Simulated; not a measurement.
Reaction (redistribution): `C[O][InH][Cl]` + `[CH3][GaH][CH2]O` → `C[O][In]([CH3])[Cl]` + `O[CH2][GaH2]`

Program: an electronic-structure code. Geometries: PBE0-D4/def2-TZVP. ΔE: electronic, gas phase. CCSD(T)/CBS adds triple-zeta CCSD(T) − MP2 to the extrapolated MP2 energy (def2 sets, frozen cores). DFT in def2-TZVPP. B3LYP here is the variant with VWN-RPA as its local correlation; programs differ in this. Elements past krypton have def2 core potentials. For Ga, In outer-core shells are correlated without core-valence functions, which leaves a few kJ/mol of doubt a bond. Scalar relativity is left out up to krypton. Each species was taken in one conformer, which may not be the lowest.

`C[O][InH][Cl]`:

```xyz
8

C     1.121    0.070   -0.689
O     0.642    0.277    0.617
In   -1.226    0.019    1.161
Cl   -2.507   -0.673   -0.661
H     0.346   -0.256   -1.393
H     1.557    0.999   -1.074
H     1.907   -0.694   -0.677
H    -1.839    0.257    2.715
```

`[CH3][GaH][CH2]O`:

Cartesian coordinates in Å:
```
C -0.205 -1.393 1.107
Ga 0.485 0.415 0.733
C 0.097 1.242 -1.037
O -0.852 0.550 -1.840
H -1.078 -1.633 0.498
H 0.572 -2.135 0.889
H -0.469 -1.508 2.160
H 1.364 1.188 1.790
H 1.034 1.416 -1.589
H -0.319 2.240 -0.863
H -0.628 -0.382 -1.849
```

`C[O][In]([CH3])[Cl]`:

Z-matrix (Å, degrees):
```
C
O 1 1.405
H 1 1.097 2 109.9
H 1 1.097 2 109.8 3 -118.5
H 1 1.097 2 113.5 3 120.8
In 2 1.969 1 124.4 3 -119.7
Cl 6 2.343 2 109.8 1 -0.3
C 6 2.121 2 126.2 1 179.8
H 8 1.089 6 109.0 2 123.7
H 8 1.090 6 108.9 2 -117.4
H 8 1.089 6 109.8 2 3.0
```

`O[CH2][GaH2]`:

Z-matrix (Å, degrees):
```
C
Ga 1 1.994
O 1 1.431 2 100.1
H 1 1.096 2 112.8 3 -118.5
H 1 1.096 2 112.7 3 118.4
H 2 1.572 1 119.9 3 -88.1
H 2 1.572 1 119.9 3 88.1
H 3 0.960 1 109.4 2 179.7
```

Question: Is it downhill or uphill in electronic energy at CCSD(T)/CBS, and by how much? (Best estimate.)

Answer: Computed: Uphill: ΔE = +0.04 eV.

Question: What do these levels give: r2SCAN-D4, B3LYP-D4, ωB97M-V, B3LYP, HF/CBS(def2), MP2/CBS(def2)? (Estimate.)

Answer: the program gave: r2SCAN-D4 0.09, B3LYP-D4 0.05, ωB97M-V 0.06, B3LYP 0.04, HF/CBS(def2) -0.02, MP2/CBS(def2) 0.02 eV.

Largest T1 diagnostic among the species: 0.016.

Wall times of runs on species here (8 to 11 atoms): PBE0-D4/def2-TZVPP single point (4 runs), 1.9 to 4.5 s each; B3LYP-D4/def2-TZVPP single point (4 runs), 2.6 to 7 s each; B97M-V/def2-TZVPP single point (3 runs), 5 to 15 s each; wB97M-V/def2-TZVPP single point (4 runs), 6 to 18 s each; PBE0-D4/def2-TZVP vibrational analysis (3 runs), 64 s to 3.7 min each; CCSD(T)/def2-TZVPP single point (4 runs), 33 s to 5.1 min each. They ran on 2 to 4 threads of various Arm Neoverse and Intel Xeon processors (where recorded). Some hosts were shared, and the program was a development build.
